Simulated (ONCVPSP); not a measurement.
**Building the ONCV potential for lead (PW91, fully relativistic).**

Input for ONCVPSP 4.0.1:

```
# ATOM AND REFERENCE CONFIGURATION
# atsym  z   nc   nv     iexc    psfile
  Pb 82.00   10    5  -109134      upf
#
#   n    l    f
    1    0    2.00
    2    0    2.00
    2    1    6.00
    3    0    2.00
    3    1    6.00
    3    2   10.00
    4    0    2.00
    4    1    6.00
    4    2   10.00
    4    3   14.00
    5    0    2.00
    5    1    6.00
    5    2   10.00
    6    0    2.00
    6    1    2.00
#
# PSEUDOPOTENTIAL AND OPTIMIZATION
# lmax
    2
#
#   l,   rc,      ep,       ncon, nbas, qcut
    0    1.50    0.00    4    8    6.00
    1    1.35    0.00    4    7   12.80
    2    1.35    0.00    3    6    7.10
#
# LOCAL POTENTIAL
# lloc, lpopt,  rc(5),   dvloc0
    2    5    1.35    0.00
#
# VANDERBILT-KLEINMAN-BYLANDER PROJECTORs
# l, nproj, debl
    0    2    1.70
    1    2    3.50
    2    0    3.40
#
# MODEL CORE CHARGE
# icmod, fcfact, rcfact
    2    0.40    1.15
#
# LOG DERIVATIVE ANALYSIS
# epsh1, epsh2, depsh
   -7.00    5.00    0.04
#
# OUTPUT GRID
# rlmax, drl
    6.00    0.01
#
# TEST CONFIGURATIONS
# ncnf
    4
# nvcnf
#   n    l    f
    5
    5    0    2.00
    5    1    6.00
    5    2   10.00
    6    0    2.00
    6    1    1.00
#
    5
    5    0    2.00
    5    1    6.00
    5    2   10.00
    6    0    2.00
    6    1    0.00
#
    5
    5    0    2.00
    5    1    6.00
    5    2   10.00
    6    0    1.00
    6    1    0.00
#
    5
    5    0    2.00
    5    1    6.00
    5    2   10.00
    6    0    1.00
    6    1    3.00
#
```

Command:

```bash
oncvpspr.x < Pb.dat > Pb.out
```

The program printed (shortened: citation, most of the input echo, consistency checks and plot data are left out):

```
ONCVPSP  (Optimized Norm-Conservinng Vanderbilt PSeudopotential)
relativistic version 4.0.1

#   n    l    f        energy (Ha)
    1    0    2.00    -3.2335089D+03
    2    0    2.00    -5.7783299D+02
    2    1    6.00    -4.7435733D+02    -5.5485727D+02
    3    0    2.00    -1.3868751D+02
    3    1    6.00    -1.1037143D+02    -1.2833244D+02
    3    2   10.00    -8.9553742D+01    -9.3374804D+01
    4    0    2.00    -3.1393614D+01
    4    1    6.00    -2.2516701D+01    -2.6914106D+01
    4    2   10.00    -1.4407268D+01    -1.5227683D+01
    4    3   14.00    -4.7869271D+00    -4.9718577D+00
    5    0    2.00    -5.2832114D+00
    5    1    6.00    -2.9327226D+00    -3.7553513D+00
    5    2   10.00    -7.3833925D-01    -8.3333126D-01
    6    0    2.00    -4.4316385D-01
    6    1    2.00    -1.1613386D-01    -1.7039469D-01

Reference configufation results
  iterations    24
  all-electron total energy (Ha)   -2.09304805D+04

Begin loop to  construct optimized pseudo wave functions
and semi-local pseudopoentials for all angular momenta

Calculating optimized projector #   1

 for l=   0

    Fraction of norm inside rc  0.979016
    Optimizing pswf for qcut=   6.00 a_B^-1,  ecut=  17.99 Ha
    Residual kinetic energy error=  5.96D-04 Ha

    Energy error per electron        Cutoff
         Ha          eV             Ha
         0.01000     0.27211        7.80
         0.00100     0.02721       16.00
         0.00010     0.00272       69.39
         0.00001     0.00027       85.86

Calculating optimized projector #   2

 for l=   0

    Fraction of norm inside rc  0.127678
    Optimizing pswf for qcut=   6.00 a_B^-1,  ecut=  17.99 Ha
    Residual kinetic energy error=  1.61D-03 Ha

    Energy error per electron        Cutoff
         Ha          eV             Ha
         0.01000     0.27211        7.77
         0.00100     0.02721       20.32
         0.00010     0.00272       87.85
         0.00001     0.00027      106.20

Calculating optimized projector #   1

 for l=   1

    Fraction of norm inside rc  0.854718
    Optimizing pswf for qcut=  12.80 a_B^-1,  ecut=  81.95 Ha
    Residual kinetic energy error=  1.23D-07 Ha

    Energy error per electron        Cutoff
         Ha          eV             Ha
         0.01000     0.27211       40.14
         0.00100     0.02721       51.57
         0.00010     0.00272       60.77
         0.00001     0.00027       68.41

Calculating optimized projector #   2

 for l=   1

    Fraction of norm inside rc  0.027814
    Optimizing pswf for qcut=  12.80 a_B^-1,  ecut=  81.95 Ha
    Residual kinetic energy error=  8.16D-09 Ha

    Energy error per electron        Cutoff
         Ha          eV             Ha
         0.01000     0.27211       25.01
         0.00100     0.02721       40.78
         0.00010     0.00272       52.34
         0.00001     0.00027       61.50

Calculating optimized projector #   1

 for l=   1

    Fraction of norm inside rc  0.915958
    Optimizing pswf for qcut=  12.80 a_B^-1,  ecut=  81.95 Ha
    Residual kinetic energy error=  1.21D-07 Ha

    Energy error per electron        Cutoff
         Ha          eV             Ha
         0.01000     0.27211       39.43
         0.00100     0.02721       51.52
         0.00010     0.00272       60.88
         0.00001     0.00027       68.54

Calculating optimized projector #   2

 for l=   1

    Fraction of norm inside rc  0.037746
    Optimizing pswf for qcut=  12.80 a_B^-1,  ecut=  81.95 Ha
    Residual kinetic energy error=  1.63D-08 Ha

    Energy error per electron        Cutoff
         Ha          eV             Ha
         0.01000     0.27211       23.04
         0.00100     0.02721       42.79
         0.00010     0.00272       54.69
         0.00001     0.00027       63.81

Calculating optimized projector #   1

 for l=   2

    Fraction of norm inside rc  0.586727
    Optimizing pswf for qcut=   7.11 a_B^-1,  ecut=  25.29 Ha
    Residual kinetic energy error=  3.42D-04 Ha

    Energy error per electron        Cutoff
         Ha          eV             Ha
         0.01000     0.27211       18.86
         0.00100     0.02721       23.32
         0.00010     0.00272       34.29
         0.00001     0.00027       64.48

Calculating optimized projector #   1

 for l=   2

    Fraction of norm inside rc  0.624754
    Optimizing pswf for qcut=   7.11 a_B^-1,  ecut=  25.29 Ha
    Residual kinetic energy error=  6.76D-04 Ha

    Energy error per electron        Cutoff
         Ha          eV             Ha
         0.01000     0.27211       19.83
         0.00100     0.02721       24.72
         0.00010     0.00272       43.77
         0.00001     0.00027       74.67

Construct Vanderbilt / Kleinmman-Bylander projectors

B matrix Hermiticity error, ll=  0  kap= -1
   1   2    1.1837D-03

  Orthonormal projector coefficients  9.5630E+00  1.8953E+00

B matrix Hermiticity error, ll=  1  kap= -2
   1   2    3.7696D-04

  Orthonormal projector coefficients  8.2432E+00 -1.7226E+00

B matrix Hermiticity error, ll=  1  kap=  1
   1   2    6.0824D-04

  Orthonormal projector coefficients  8.1800E+00 -1.1617E+00

 Orthonormal scalar projector coefficients, l =  1
  8.0051E+00 -1.2831E+00 -4.6249E-02  1.0743E-02

 Orthonormal spin-orbit projector coefficients, l =  1
 -2.2179E+00  1.9172E+00 -8.6554E-02  5.5467E-02

 Orthonormal scalar projector coefficients, l =  2

 Orthonormal spin-orbit projector coefficients, l =  2

Model core correction analysis
  based on d2Exc/dn_idn_j

d2excae - all-electron derivatives

   -2.515118D-02   -2.123780D-02   -1.224613D-02   -1.915192D-03
   -9.143464D-04
   -2.123784D-02   -2.001792D-02   -1.399528D-02   -2.450805D-03
   -9.656995D-04
   -1.224617D-02   -1.399529D-02   -1.432501D-02   -6.661640D-03
   -2.762592D-03
   -1.915194D-03   -2.450778D-03   -6.661463D-03   -1.733769D-02
   -1.297751D-02
   -9.143525D-04   -9.656965D-04   -2.762493D-03   -1.297697D-02
   -1.684792D-02

d2excps - pseudofunction derivatives with no core correction

   -6.542293D-02   -3.211824D-02   -1.720702D-02   -6.578780D-03
   -1.637236D-03
   -3.212006D-02   -3.242266D-02   -2.143199D-02   -3.421746D-03
   -1.584697D-03
   -1.720761D-02   -2.143215D-02   -2.055930D-02   -8.790331D-03
   -3.660349D-03
   -6.582702D-03   -3.421686D-03   -8.789872D-03   -2.294026D-02
   -1.689879D-02
   -1.637444D-03   -1.584701D-03   -3.659981D-03   -1.689674D-02
   -2.228474D-02

rms 2nd derivative error    9.717604E-03

amplitude prefactor, scale prefactor
   11.6247    1.1598

d2excps - pseudofunction derivatives with core correction

   -2.579802D-02   -2.257829D-02   -1.398500D-02   -2.104503D-03
   -9.522097D-04
   -2.257819D-02   -2.671589D-02   -1.940160D-02   -2.638869D-03
   -1.199455D-03
   -1.398498D-02   -1.940165D-02   -1.989789D-02   -8.535572D-03
   -3.517017D-03
   -2.104479D-03   -2.638776D-03   -8.535114D-03   -2.240710D-02
   -1.683974D-02
   -9.522122D-04   -1.199438D-03   -3.516649D-03   -1.683769D-02
   -2.225903D-02

rms 2nd derivative error    3.083189E-03

Pseudoatom total energy -195.203633

Diagnostic tests using Vanderbilt-Kleinman-Bylander pseudopotentials
  relativistic with J = L +/- 1/2 projectors

   l  kap   rcore       rmatch      e in        delta e    norm test   slope test

   0  -1   1.5085653   1.5543687  -5.2832114   0.0000131   1.0001938   1.0001626
   0  -1   1.5085653   1.5543687  -0.4431639   0.0000093   1.0000958   1.0000721

   1  -2   1.3545669   1.3956945  -2.9327226  -0.0000483   1.0002542   1.0002694
   1   1   1.3545669   1.3956945  -3.7553513   0.0000083   1.0003237   1.0003212
   1  -2   1.3545669   1.3956945  -0.1161339   0.0000020   1.0000104   1.0000678
   1   1   1.3545669   1.3956945  -0.1703947   0.0000222   1.0001290   1.0001151

   2  -3   1.3545669   1.3956945  -0.7383393  -0.0367558   1.0047715   0.9533638
   2   2   1.3545669   1.3956945  -0.8333313   0.0582363   0.9915587   1.0690029

Diagnostic tests using Vanderbilt-Kleinman-Bylander pseudopotentials
  relativistic with scalar and spin-orbit non-local projectors

   l  kap   rcore       rmatch      e in        delta e    norm test   slope test

   0  -1   1.5085653   1.5543687  -5.2832114   0.0000131   1.0001938   1.0001626
   0  -1   1.5085653   1.5543687  -0.4431639   0.0000093   1.0000958   1.0000721

   1  -2   1.3545669   1.3956945  -2.9327226  -0.0000483   1.0002542   1.0002694
   1   1   1.3545669   1.3956945  -3.7553513   0.0000083   1.0003237   1.0003212
   1  -2   1.3545669   1.3956945  -0.1161339   0.0000020   1.0000104   1.0000678
   1   1   1.3545669   1.3956945  -0.1703947   0.0000222   1.0001290   1.0001151

   2  -3   1.3545669   1.3956945  -0.7383393  -0.0367558   1.0047715   0.9533638
   2   2   1.3545669   1.3956945  -0.8333313   0.0582363   0.9915587   1.0690029

Ghost test for J = L + 1/2

 Testing for bound ghosts
   n   l    E NL Schr. Eq   E Basis Diag.   E Cutoff

   1   0       -5.283198       -5.283194    116.70
   2   0       -0.443155       -0.418678    116.70

   2   1       -2.932771       -2.932772    122.22
   3   1       -0.116132        0.082987    122.22

 Testing for highly-localized positive-energy ghosts
       l    <radius>/rc     E Basis Diag.   E Cutoff

Ghost test for J = L - 1/2

 Testing for bound ghosts
   n   l    E NL Schr. Eq   E Basis Diag.   E Cutoff

   1   0       -5.283198       -5.283194    116.70
   2   0       -0.443155       -0.418678    116.70

   2   1       -3.755343       -3.755348    122.22
   3   1       -0.170372       -0.036034    122.22

 Testing for highly-localized positive-energy ghosts
       l    <radius>/rc     E Basis Diag.   E Cutoff

Test configuration 0

   n   l kap    f        eae           eps        diff
   1   0  -1  2.0000-3233.50890764
   2   0  -1  2.0000 -577.83299434
   2   1  -2  4.0000 -474.35733248
   2   1   1  2.0000 -554.85727127
   3   0  -1  2.0000 -138.68750841
   3   1  -2  4.0000 -110.37143423
   3   1   1  2.0000 -128.33244095
   3   2  -3  6.0000  -89.55374171
   3   2   2  4.0000  -93.37480395
   4   0  -1  2.0000  -31.39361412
   4   1  -2  4.0000  -22.51670113
   4   1   1  2.0000  -26.91410613
   4   2  -3  6.0000  -14.40726832
   4   2   2  4.0000  -15.22768300
   4   3  -4  8.0000   -4.78692710
   4   3   3  6.0000   -4.97185770
   5   0  -1  2.0000   -5.28321143   -5.28319832    1.31E-05
   5   1  -2  4.0000   -2.93272258   -2.93277085   -4.83E-05
   5   1   1  2.0000   -3.75535127   -3.75534293    8.34E-06
   5   2  -3  6.0000   -0.73833925   -0.77509500   -3.68E-02
   5   2   2  4.0000   -0.83333126   -0.77509500    5.82E-02
   6   0  -1  2.0000   -0.44316385   -0.44315455    9.30E-06
   6   1  -2  1.3333   -0.11613386   -0.11613183    2.02E-06
   6   1   1  0.6667   -0.17039469   -0.17037246    2.22E-05

    Total energies and differences
      AE_ref= -2.09304805E+04  AE_tst= -2.09304805E+04  dif=  0.00E+00
      PS_ref= -1.95203633E+02  PS_tst= -1.95203633E+02  dif=  3.13E-13
      PSP excitation error= -3.13E-13

Test configuration 1

   n   l kap    f        eae           eps        diff
   1   0  -1  2.0000-3233.79593244
   2   0  -1  2.0000 -578.11894304
   2   1  -2  4.0000 -474.64333064
   2   1   1  2.0000 -555.14339992
   3   0  -1  2.0000 -138.97323018
   3   1  -2  4.0000 -110.65715954
   3   1   1  2.0000 -128.61818579
   3   2  -3  6.0000  -89.83942227
   3   2   2  4.0000  -93.66048890
   4   0  -1  2.0000  -31.67924763
   4   1  -2  4.0000  -22.80231908
   4   1   1  2.0000  -27.19974089
   4   2  -3  6.0000  -14.69285525
   4   2   2  4.0000  -15.51327756
   4   3  -4  8.0000   -5.07248251
   4   3   3  6.0000   -5.25741684
   5   0  -1  2.0000   -5.56855706   -5.56841613    1.41E-04
   5   1  -2  4.0000   -3.21823376   -3.21833526   -1.01E-04
   5   1   1  2.0000   -4.04077129   -4.04078141   -1.01E-05
   5   2  -3  6.0000   -1.02244193   -1.05942519   -3.70E-02
   5   2   2  4.0000   -1.11781871   -1.05942519    5.84E-02
   6   0  -1  2.0000   -0.70881802   -0.70880529    1.27E-05
   6   1  -2  0.6667   -0.34670341   -0.34670348   -7.39E-08
   6   1   1  0.3333   -0.41524686   -0.41522525    2.16E-05

    Total energies and differences
      AE_ref= -2.09304805E+04  AE_tst= -2.09302323E+04  dif=  2.48E-01
      PS_ref= -1.95203633E+02  PS_tst= -1.94955424E+02  dif=  2.48E-01
      PSP excitation error=  8.20E-06

Test configuration 2

   n   l kap    f        eae           eps        diff
   1   0  -1  2.0000-3234.13530225
   2   0  -1  2.0000 -578.45615214
   2   1  -2  4.0000 -474.98063169
   2   1   1  2.0000 -555.48096055
   3   0  -1  2.0000 -139.30992728
   3   1  -2  4.0000 -110.99385956
   3   1   1  2.0000 -128.95493241
   3   2  -3  6.0000  -90.17604686
   3   2   2  4.0000  -93.99712482
   4   0  -1  2.0000  -32.01568646
   4   1  -2  4.0000  -23.13870777
   4   1   1  2.0000  -27.53618053
   4   2  -3  6.0000  -15.02917189
   4   2   2  4.0000  -15.84961550
   4   3  -4  8.0000   -5.40871520
   4   3   3  6.0000   -5.59366085
   5   0  -1  2.0000   -5.90403249   -5.90396488    6.76E-05
   5   1  -2  4.0000   -3.55369872   -3.55388253   -1.84E-04
   5   1   1  2.0000   -4.37627051   -4.37635839   -8.79E-05
   5   2  -3  6.0000   -1.35456135   -1.39193603   -3.74E-02
   5   2   2  4.0000   -1.45069227   -1.39193603    5.88E-02
   6   0  -1  2.0000   -1.01192736   -1.01193297   -5.60E-06
   6   1  -2  0.0000   -0.61343077   -0.61343077    0.00E+00
   6   1   1  0.0000   -0.69644209   -0.69644209    0.00E+00

    Total energies and differences
      AE_ref= -2.09304805E+04  AE_tst= -2.09297294E+04  dif=  7.51E-01
      PS_ref= -1.95203633E+02  PS_tst= -1.94452584E+02  dif=  7.51E-01
      PSP excitation error=  9.31E-06

Test configuration 3

   n   l kap    f        eae           eps        diff
   1   0  -1  2.0000-3234.58043701
   2   0  -1  2.0000 -578.89617242
   2   1  -2  4.0000 -475.42065195
   2   1   1  2.0000 -555.92145161
   3   0  -1  2.0000 -139.74950533
   3   1  -2  4.0000 -111.43342182
   3   1   1  2.0000 -129.39455556
   3   2  -3  6.0000  -90.61541220
   3   2   2  4.0000  -94.43649135
   4   0  -1  2.0000  -32.45492282
   4   1  -2  4.0000  -23.57777091
   4   1   1  2.0000  -27.97539108
   4   2  -3  6.0000  -15.46802849
   4   2   2  4.0000  -16.28853105
   4   3  -4  8.0000   -5.84738441
   4   3   3  6.0000   -6.03236016
   5   0  -1  2.0000   -6.34069904   -6.34594774   -5.25E-03
   5   1  -2  4.0000   -3.98913856   -3.98971913   -5.81E-04
   5   1   1  2.0000   -4.81256986   -4.81402882   -1.46E-03
   5   2  -3  6.0000   -1.77942158   -1.81747779   -3.81E-02
   5   2   2  4.0000   -1.87746082   -1.81747779    6.00E-02
   6   0  -1  1.0000   -1.38099912   -1.38171455   -7.15E-04
   6   1  -2  0.0000   -0.93649475   -0.93649475    0.00E+00
   6   1   1  0.0000   -1.03767447   -1.03767447    0.00E+00

    Total energies and differences
      AE_ref= -2.09304805E+04  AE_tst= -2.09285345E+04  dif=  1.95E+00
      PS_ref= -1.95203633E+02  PS_tst= -1.93257375E+02  dif=  1.95E+00
      PSP excitation error= -3.17E-04

Test configuration 4

   n   l kap    f        eae           eps        diff
   1   0  -1  2.0000-3233.57576033
   2   0  -1  2.0000 -577.89810059
   2   1  -2  4.0000 -474.42234100
   2   1   1  2.0000 -554.92236956
   3   0  -1  2.0000 -138.75301119
   3   1  -2  4.0000 -110.43692965
   3   1   1  2.0000 -128.39791387
   3   2  -3  6.0000  -89.61912676
   3   2   2  4.0000  -93.44016981
   4   0  -1  2.0000  -31.45931015
   4   1  -2  4.0000  -22.58234445
   4   1   1  2.0000  -26.97978203
   4   2  -3  6.0000  -14.47283979
   4   2   2  4.0000  -15.29326795
   4   3  -4  8.0000   -4.85248488
   4   3   3  6.0000   -5.03741987
   5   0  -1  2.0000   -5.34867922   -5.35261748   -3.94E-03
   5   1  -2  4.0000   -2.99781561   -2.99809045   -2.75E-04
   5   1   1  2.0000   -3.82072676   -3.82169782   -9.71E-04
   5   2  -3  6.0000   -0.79888084   -0.83581464   -3.69E-02
   5   2   2  4.0000   -0.89468757   -0.83581464    5.89E-02
   6   0  -1  1.0000   -0.48309800   -0.48349543   -3.97E-04
   6   1  -2  2.0000   -0.14084278   -0.14083717    5.61E-06
   6   1   1  1.0000   -0.20062514   -0.20064349   -1.83E-05

    Total energies and differences
      AE_ref= -2.09304805E+04  AE_tst= -2.09301647E+04  dif=  3.16E-01
      PS_ref= -1.95203633E+02  PS_tst= -1.94887682E+02  dif=  3.16E-01
      PSP excitation error= -1.91E-04
```

The run took about 7 s on one core of a shared server CPU.
